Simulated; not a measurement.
Spin states of [BCl]+, started from a rough parent molecule geometry. Each multiplicity (2, 4) was relaxed separately from this start (or a copy with other small noise):

```xyz
2

B     -0.4696    -0.4139    -0.4486
Cl     0.4696     0.4139     0.4486
```

Charge 1. Energies are electronic, without zero-point terms. Only these multiplicities were tried. The multiplicity alone is fixed; the spatial state is the one that the search reached.

Task: Give the order of the spin states from r2SCAN/def2-TZVP (unrestricted).

Result: Doublet < quartet. The doublet lies lowest; the quartet follows 118.7 kcal/mol above it.

```csv
state,ΔE (kcal/mol),<S²>,point group,bonding,Hessian
doublet,0.0,0.76,C∞v,same bonds,minimum
quartet,118.7,3.76,C∞v,same bonds,minimum
```

- doublet: Bonds (Å): B1–Cl2 1.600.
- quartet: Distances (Å): B1–Cl2 1.867.
